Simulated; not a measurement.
The numbers below are computed, except where a source is named.
Question: The mean radii <r> (bohr) of the occupied orbitals of an atom or ion are listed with their occupations. Code: a radial shooting solver on a logarithmic mesh with Libxc functionals. Model: scalar-relativistic Kohn-Sham, r2SCAN, spin-polarised, spherical densities, finite nucleus; meta-GGA in the generalised Kohn-Sham scheme; Fermi nuclear charge, rms radius of each element as measured or else 0.836 A^(1/3) + 0.57 fm.

orbital  occ.      <r>
1s down     1  0.01220
1s up       1  0.01220
2s up       1  0.05113
2s down     1  0.05113
2p up       3  0.04872
2p down     3  0.04872
3s up       1   0.1313
3s down     1   0.1313
3p up       3   0.1369
3p down     3   0.1368
3d up       5   0.1249
3d down     5   0.1248
4s up       1   0.2694
4s down     1   0.2695
4p up       3   0.2870
4p down     3   0.2871
4d up       5   0.2877
4d down     5   0.2879
4f up       1   0.2650

Name the element and its charge. Open shells, if any, are filled with parallel spins first.

Answer: Z = 99, einsteinium, charge +52: Es52+ in [Kr] 4d10 4f1. The 1s radius gives Z: for a bare nucleus <r> = (2 gamma + 1)/(2Z) with gamma = sqrt(1 - (Z/c)^2), 0.01203 bohr for Z = 99, and screening makes it slightly larger (0.01220 here). The occupations add up to 47, and the charge is Z minus that.

Run time: the calculation behind this needed 0.26 s of wall time on one thread (processor not recorded).
